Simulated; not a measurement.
Reactions of C$_{2}$H$_{5}$BO (`BCC=O`).

Program: an electronic-structure code. Geometries: PBE0-D4/def2-TZVP. ΔE: electronic, gas phase. CBS: MP2 limit from def2 TZ/QZ plus the TZ coupled-cluster correction, frozen cores. This one scheme is used for every species. Functionals use def2-TZVPP. B3LYP here is the variant with VWN-RPA as its local correlation; programs differ in this. Scalar relativity is left out up to krypton. One conformer a species, not always the lowest.

| reaction | CCSD/CBS(def2) (kJ/mol) | r2SCAN-D4 (kJ/mol) | HF/CBS(def2) (kJ/mol) | B3LYP-D4 (kJ/mol) |
| --- | --- | --- | --- | --- |
| `BCC=O` + `C[SiH2]Cl` → `BCC[SiH2]Cl` + `C=O` | 53 | 65 | 61 | 57 |
| `BCC=O` + `OCO` → `O=CCOCO` + BH₃ | 98 | 102 | 87 | 94 |
| `BCC=O` + `OC[SiH2]S` → `O=COC[SiH2]S` + `BC` | -45 | -60 | -49 | -55 |
| `BCC=O` + `COCN` → `BNCOC` + `CC=O` | -138 | -137 | -138 | -142 |
| `BCC=O` + `CBO` → `CBOC=O` + `BC` | -6 | -13 | -18 | -12 |
| `BCC=O` + `C=C[SiH](F)OC` → `B[SiH](F)C=C` + `COCC=O` | 233 | 230 | 235 | 228 |
| `BCC=O` + `[CH3][ZnH]` → `[CH3][Zn][CH2]C=O` + BH₃ | 6 | 11 | 12 | 8 |
| `BCC=O` + `CC(C)N` → `BNC(C)C` + `CC=O` | -147 | -150 | -143 | -154 |
| `BCC=O` + `C1N[SiH2]1` → `BN1C[SiH2]1` + `CC=O` | -136 | -137 | -140 | -144 |
| `BCC=O` + `C[SiH](S)Cl` → `BS[SiH](C)Cl` + `CC=O` | -83 | -87 | -74 | -86 |

(1) Give the CCSD(T)/CBS values in the same order. (Best estimate.)

Largest T1 diagnostic: 0.015, for `C=O`.

Answers

(1) The program gave: 53, 98, -48, -139, -6, 232, 4, -149, -137, -87 kJ/mol.

Wall times of runs on species here (4 to 15 atoms): PBE0-D4/def2-TZVPP single point (26 runs), 0.35 to 8.5 s each on 2 to 4 threads, plus one NVIDIA H100 GPU for 3 of the runs; PBE0-D4/def2-TZVP vibrational analysis (18 runs), 3.5 s to 8.7 min each on 2 to 4 threads. They ran on various AMD EPYC, Arm Neoverse and Intel Xeon processors (where recorded). Some hosts and some GPUs were shared, and the program was a development build.
